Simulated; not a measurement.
Values are calculated unless marked as measured or tabulated.
All-electron atom: Nb4+ in [Kr] 4d1. Code: a radial shooting solver on a logarithmic mesh with Libxc functionals. Model: Dirac Kohn-Sham, AM05, spin-unpolarised, spherical densities, finite nucleus; open shells are shared between the two j in proportion to 2j + 1; Fermi nuclear charge, rms radius 4.324 fm.

Normalised radial functions P(r) = r R(r) (large component), r in bohr:

r	4p1/2
0.001875	0.0023
0.002165	0.0029
0.002501	0.0036
0.002865	0.0044
0.003309	0.0055
0.003821	0.0069
0.004378	0.0085
0.005056	0.0107
0.005839	0.0135
0.006744	0.0171
0.007726	0.0213
0.008923	0.0268
0.01031	0.0338
0.01181	0.0420
0.01363	0.0527
0.01575	0.0658
0.01819	0.0817
0.02083	0.0998
0.02406	0.1223
0.02779	0.1484
0.03184	0.1763
0.03677	0.2087
0.04246	0.2429
0.04904	0.2770
0.05618	0.3066
0.06489	0.3312
0.07494	0.3440
0.08585	0.3401
0.09915	0.3132
0.1145	0.2579
0.1322	0.1711
0.1515	0.0611
0.175	-0.0791
0.2021	-0.2307
0.2315	-0.3668
0.2674	-0.4801
0.3088	-0.5366
0.3566	-0.5152
0.4086	-0.4130
0.4718	-0.2208
0.5449	0.0389
0.6243	0.3158
0.721	0.6015
0.8327	0.8364
0.9616	0.9847
1.102	1.0271
1.272	0.9700
1.469	0.8298
1.684	0.6536
1.944	0.4589
2.245	0.2883
2.593	0.1603
2.971	0.0812
3.431	0.0340
3.963	0.0120
4.54	0.0037
5.243	0.0009
6.055	0.0002
6.993	0.0000
8.012	0.0000
9.252	0.0000

4p1/2: eigenvalue -80.262 eV, 2 radial nodes at r = 0.162, 0.534 bohr, <r> = 1.23 bohr, 90 % of the charge inside 1.81 bohr.

Time and hardware: the calculation behind this took 0.14 s of wall time on one thread (processor not recorded).
